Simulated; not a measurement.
Geometry (Å), basis def2-QZVPP:
```xyz
3

Zn    -0.35662    -0.64164    -0.28468
S      0.57711     1.17393     0.45907
H      1.46493     0.46626     1.19521
```

Output of a run of the program:

```
Functional definition: HF
integrals: 0.16 GiB planned
410 factors; integrals over basis functions are off by at most 2.5e0 eV
539 factors; integrals over basis functions are off by at most 6.6e-1 eV
mean field: 0.54 GiB planned
mean field evaluation 1: about -59200.9982 eV, gradient 3.5e1 eV
mean field evaluation 2: about -59203.2582 eV, gradient 2.2e1 eV
mean field evaluation 4: about -59204.2107 eV, gradient 1.9e0 eV
mean field evaluation 8: about -59204.2216 eV, gradient 2.3e-6 eV
mean field -59204.22161235 eV, -2175.7150141912 hartree, gradient 2.3e-6 eV, S^2 0.000000; 0 other end points of the search recorded, 0 dependent functions left out
14 core orbitals not correlated
reference -59204.22161235 eV, -2175.7150141912 hartree; 9, 9 occupied and 177, 177 virtual orbitals, 539 factors
second order -18.89801252 eV of doubles, -0.00000000 eV of singles
Total energy: -59223.11962487 eV, -2176.4095033418 hartree
```

### Question
Write an input that produces this run.

### Answer
Several could match; the one computed here: 
Input:
```yaml
crystal:
  periodic: [false, false, false]
  atoms:
    - {symbol: Zn, position_ang: [-0.35662410, -0.64163584, -0.28468032]}
    - {symbol: S, position_ang: [0.57711211, 1.17392582, 0.45907469]}
    - {symbol: H, position_ang: [1.46492907, 0.46626226, 1.19521433]}
basis:
  gaussian:
    orbitals: def2-QZVPP.json
    fitting: {mean_field: def2-universal-jkfit, correlation: def2-QZVPP-RIFIT.json}
total_charge: 1
magnetization: {spin_polarized: false}
correlation: {method: mp2, electrons: outside_noble_gas}
```
A basis named .json is the Basis Set Exchange file of that set.
